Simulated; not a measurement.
`C[Si](O)([AlH2])S` + `CCNC` → `CC[N](C)[AlH2]` + `C[SiH](O)S`  (cleavage of the Al–Si bond)

Gas-phase electronic energies from the program, PBE0-D4/def2-TZVP geometries. CCSD(T)/CBS is the MP2 limit (def2-TZVPP, def2-QZVPP) plus CCSD(T) − MP2 in def2-TZVPP, frozen cores. Functionals use def2-TZVPP. B3LYP here is the variant with VWN-RPA as its local correlation; programs differ in this. Each species was taken in one conformer, which may not be the lowest. Close contacts that the SMILES don't draw, and that count in the energies: S···Al 2.50 Å in `C[Si](O)([AlH2])S`.

| level | ΔE (kJ/mol) | difference from CCSD(T)/CBS |
| --- | --- | --- |
| r2SCAN-D4 | -81.1 | 11.3 |
| B3LYP-D4 | -91.1 | 1.3 |
| r2SCAN0-D4 | -83.6 | 8.8 |
| B2PLYP | -95.8 | -3.4 |
| B3LYP | -90.0 | 2.4 |
| CAM-B3LYP | -98.3 | -5.9 |
| LC-ωPBE | -83.6 | 8.8 |
| MP2/def2-TZVPP | -100.9 | -8.5 |
| CCSD/def2-TZVPP | -96.5 | -4.1 |
| MP2/def2-QZVPP | -101.1 | -8.7 |
| CCSD(T)/CBS | -92.4 | 0 |

(1) What do rigid-rotor, harmonic-oscillator terms from PBE0-D4/def2-TZVP frequencies (298.15 K, 1 bar) make of the CCSD(T)/CBS value? (An estimate is asked.)

Largest T1 diagnostic among the species: 0.012.

## Answers

(1) Computed: ΔZPE = -6.8 kJ/mol, ΔH = -100.5 kJ/mol, ΔS = -5 J/(mol·K), ΔG = -98.9 kJ/mol.

In def2-TZVPP, CCSD(T) changes the Hartree–Fock value by +16.1 kJ/mol (the triples alone add +3.3 kJ/mol) and MP2 changes it by +8.4 kJ/mol. From BLYP to BHLYP (50 % exact exchange), in def2-TZVPP and without D4, ΔE moves by −13.7 kJ/mol.

CCSD(T)/CBS has its own doubt, a few kJ/mol and more with outer-core shells, so smaller differences from it don't rank the levels.

Wall-clock times of runs on species here (10 to 15 atoms): PBE0-D4/def2-TZVPP single point (4 runs), 2.3 to 4.8 s each; B3LYP-D4/def2-TZVPP single point (4 runs), 3.8 to 8.5 s each; MP2/def2-QZVPP single point (4 runs), 24 to 49 s each; CCSD(T)/def2-TZVPP single point (4 runs), 1.9 to 8.3 min each. They ran on 2 to 4 threads of Arm Neoverse V2 (where recorded). Some hosts were shared, so the times are rough. The program was a development build.
